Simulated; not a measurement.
Charge is removed step by step from the 7s1/2 level of neutral mendelevium, starting from [Rn] 5f13 7s2. Method: Dirac Kohn-Sham, PBEsol, spin-unpolarised, spherical densities, point nucleus; open shells fill j = l - 1/2 first; computed with a radial shooting solver on a logarithmic mesh with Libxc functionals.

removed (e),E - E(0) (eV),eigenvalue (eV),E minus straight line (eV)
0,0.000,-4.136,0.000
0.1,0.440,-4.658,-0.246
0.2,0.932,-5.188,-0.439
0.3,1.477,-5.727,-0.579
0.4,2.077,-6.273,-0.664
0.5,2.732,-6.827,-0.695
0.6,3.443,-7.387,-0.670
0.7,4.210,-7.953,-0.588
0.8,5.034,-8.525,-0.450
0.9,5.915,-9.103,-0.254
1,6.855,-9.687,0.000

Removing the whole electron costs 6.855 eV by Delta-SCF, against 4.136 eV from minus the eigenvalue at the starting occupation. Slater's transition state (half an electron removed) gives 6.827 eV. Integrating minus the eigenvalue over the occupation (Janak's theorem) gives 6.855 eV. The mean slope of the eigenvalue, de/dn, is 5.55 eV per electron. Ionisation energy of Md in the NIST Atomic Spectra Database: 6.6 eV (semi-empirical).

Beside tabulated values, note that spin-unpolarised runs miss the spin-polarisation part of the exchange energy of open shells.

Timing: 11 timed runs behind this took 0.31 to 0.34 s of wall time each (median 0.33 s), on one thread (processor not recorded).
